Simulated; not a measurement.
C7H21FP2Pd⁻, that is trans-PdMe(PMe3)2F with one electron more. The state is a doublet with charge -1. Geometry PBE-D4/def2-SVP, that of the neutral singlet.

```tsv
atom	x (Å)	y (Å)	z (Å)
Pd1	-0.084	-0.183	-0.098
C2	-0.606	-2.076	-0.657
H3	-0.307	-2.293	-1.704
H4	-1.698	-2.257	-0.575
H5	-0.086	-2.803	0.007
P6	1.893	-0.095	-1.249
C7	2.559	-1.459	-2.291
C8	1.872	1.385	-2.337
C9	3.225	0.300	-0.048
H10	3.546	-1.198	-2.724
H11	1.847	-1.676	-3.112
H12	2.659	-2.374	-1.675
H13	1.165	1.229	-3.175
H14	1.489	2.199	-1.689
H15	2.877	1.634	-2.734
H16	2.807	1.128	0.559
H17	3.412	-0.571	0.609
H18	4.168	0.607	-0.546
F19	0.482	1.736	0.497
P20	-1.876	0.237	1.264
C21	-1.229	0.598	2.946
C22	-2.629	1.835	0.764
C23	-3.290	-0.913	1.524
H24	-2.000	1.038	3.611
H25	-0.399	1.314	2.778
H26	-0.821	-0.325	3.401
H27	-1.762	2.510	0.617
H28	-3.161	1.716	-0.200
H29	-3.323	2.235	1.531
H30	-3.798	-1.092	0.556
H31	-2.910	-1.885	1.896
H32	-4.021	-0.502	2.249
```

In the def2 sets Pd takes a core potential; there is no spin–orbit coupling. At PBE-D4/def2-SVP, r2SCAN-D4/def2-SVP, PBE0-D4/def2-SVP the highest occupied level of the charge -1 doublet lies above zero (up to 3.23 eV). By energy differences it is unbound by 1.33 eV (vertical, against the charge 0 singlet, at PBE-D4/def2-SVP) and held by the finite basis. At PBE-D4/def2-SVP the gap within one spin of the charge -1 doublet nearly closes, so an electron or hole may be smeared out by delocalisation error.

**Question.** Estimate the α-spin orbital energies around the gap (eV) with PBE-D4/def2-SVP, r2SCAN-D4/def2-SVP, PBE0-D4/def2-SVP.

**Answer.** 
```csv
orbital,PBE-D4/def2-SVP,r2SCAN-D4/def2-SVP,PBE0-D4/def2-SVP
HOMO−5,-1.51,-1.85,-2.37
HOMO−4,-1.19,-1.54,-2.01
HOMO−3,-0.71,-1.15,-1.43
HOMO−2,-0.25,-0.57,-1.05
HOMO−1,-0.07,-0.46,-0.97
HOMO,3.23,3.14,2.83
LUMO,3.26,3.27,4.25
LUMO+1,3.64,3.93,4.56
LUMO+2,3.91,4.39,4.82
LUMO+3,4.30,4.64,5.30
LUMO+4,4.75,5.19,5.75
LUMO+5,4.97,5.29,5.98
β HOMO,0.01,-0.38,-0.73
β LUMO,3.42,3.41,4.27
```

Wall times with 32 atoms in the input: PBE-D4/def2-SVP single point, 26 s; PBE0-D4/def2-SVP single point, 31 s; r2SCAN-D4/def2-SVP single point, 54 s. They ran on 6 threads of Intel Xeon at 2.7 GHz. Launch command: `dft run in.yaml --threads 6 --pin off --events-out ev --progress --plain --max-ram 7833MiB`. This isn't a like-for-like benchmark. The hosts were shared, so the times are rough. The program was a development build.
